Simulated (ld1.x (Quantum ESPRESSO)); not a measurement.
# oxygen (O) PAW: all-electron and pseudo phase curves

ld1.x (Quantum ESPRESSO) 7.5 input, shortened:

```
&input
   title='O', zed=8., rel=0, dft='PZ', iswitch=3,
   config='[He] 2s2 2p3 3d-2'
 /
 &inputp
   pseudotype=3, lpaw=.true., tm=.true., lloc=-2, rcloc=0.65,
   nlcc=.true., rcore=0.75,
   which_augfun='BESSEL', rmatch_augfun=0.60
 /
6
2S  1  0   2.00   0.00  0.55  0.75  0.0
2S  1  0   0.00   2.15  0.55  0.75  0.0
2P  2  1   3.00   0.00  1.00  1.30  0.0
2P  2  1   0.00  -0.45  1.00  1.30  0.0
3D  3  2  -2.00  -0.10  1.05  1.15  0.0
3D  3  2  -2.00   1.25  1.05  1.15  0.0
 &test
   configts(1)='2s2 2p3'
 /
```

The phase is arctan(r·u′/u) with u = r·R(r), unwrapped; energies in Ry, scanned from -5 to 5 Ry. A pole is an energy at which the radial function vanishes at the test radius. The pseudo phase is shifted by a multiple of π to meet the all-electron one at the reference energy, and phase errors are pseudo minus all-electron; the curves can meet again beyond the range given. Levels narrower than the energy grid can be missing from the lists of poles.

**Question.** For each channel, where are the poles, and over which energies does the pseudopotential scatter like the atom?

**Answer.**

```csv
channel,radius (bohr),reference energy (Ry),"poles, all-electron","poles, pseudo",unbroken range about the reference energy with phases within 0.05 rad,phase error 1 Ry above the reference energy (rad)
s,1.40,-2.89,-0.52,-0.52,the whole range,-0.000
p,1.40,-1.81,0.08,0.08,the whole range,+0.000
d,1.40,-0.10,none,none,the whole range,-0.000
```

The ghost test of this file was not conclusive. Its overlap operator is not positive definite in a basis up to 400 Ry (lowest eigenvalue d -1.90), so the file is unfit for use: the generalised eigenproblem breaks down once the basis is large enough, and its test numbers describe a broken file.

Phases in the s channel:

```tsv
E (Ry)	all-electron	pseudo
-5.00	0.885	0.885
-4.48	0.675	0.675
-3.96	0.278	0.278
-3.44	-0.357	-0.357
-2.92	-0.901	-0.901
-2.40	-1.201	-1.201
-1.88	-1.365	-1.365
-1.36	-1.467	-1.467
-0.84	-1.537	-1.537
-0.32	-1.589	-1.589
0.20	-1.631	-1.631
0.72	-1.667	-1.667
1.24	-1.700	-1.700
1.76	-1.730	-1.730
2.28	-1.761	-1.761
2.80	-1.792	-1.792
3.32	-1.826	-1.826
3.84	-1.864	-1.864
4.36	-1.907	-1.907
4.88	-1.959	-1.959
```

Time and hardware: the run behind this took 0.71 s (wall time) on one thread (processor not recorded).
